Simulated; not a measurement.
`CB(Cl)CBr` → `CBC(Cl)Br`  (isomerisation)

Calculated with an electronic-structure code (gas phase, PBE0-D4/def2-TZVP geometries, no zero-point term in ΔE). CBS: MP2 limit from def2 TZ/QZ plus the TZ coupled-cluster correction, frozen cores. DFT in def2-TZVPP. B3LYP here is the variant with VWN-RPA as its local correlation; programs differ in this. For Br outer-core shells are correlated without core-valence functions, which leaves a few kJ/mol of doubt a bond. Scalar relativity is left out up to krypton. Each species was taken in one conformer, which may not be the lowest. Close contacts that the SMILES don't draw, and that count in the energies: Br···B 2.46 Å in `CBC(Cl)Br`.

```tsv
level	ΔE (kcal/mol)	difference from CCSD(T)/CBS
PBE-D4	36.7	-2.3
r2SCAN-D4	38.7	-0.3
PBE0-D4	38.7	-0.3
B3LYP-D4	38.6	-0.4
ωB97X-V	39.4	0.4
B2PLYP	39.3	0.3
PBE	36.9	-2.1
r2SCAN	38.7	-0.3
HF/def2-TZVPP	43.3	4.3
MP2/def2-TZVPP	39.7	0.7
SCS-MP2/def2-TZVPP	39.5	0.5
CCSD/def2-TZVPP	40.3	1.3
CCSD(T)/def2-TZVPP	39.5	0.5
SCS-MP2/def2-QZVPP	39.3	0.3
HF/CBS(def2)	43.1	4.1
MP2/CBS(def2)	39.2	0.2
CCSD(T)/CBS	39.0	0
```

Largest T1 diagnostic among the species: 0.010.

From PBE to PBE0 (25 % exact exchange), in def2-TZVPP and without D4, ΔE moves by +1.9 kcal/mol. In def2-TZVPP, CCSD(T) changes the Hartree–Fock value by −3.8 kcal/mol (the triples alone add −0.9 kcal/mol) and MP2 changes it by −3.7 kcal/mol.

CCSD(T)/CBS has its own doubt, a few kJ/mol and more with outer-core shells, so smaller differences from it don't rank the levels.

Wall-clock times of runs on species here (10 atoms): PBE-D4/def2-TZVPP single point (2 runs), 3 to 3.2 s each; r2SCAN-D4/def2-TZVPP single point (2 runs), 6.5 to 7 s each; MP2/def2-QZVPP single point (2 runs), 30 to 38 s each; CCSD(T)/def2-TZVPP single point (2 runs), 4.5 to 4.7 min each. They ran on 4 threads of Arm Neoverse V1. The hosts were shared, so the times are rough. The program was a development build.
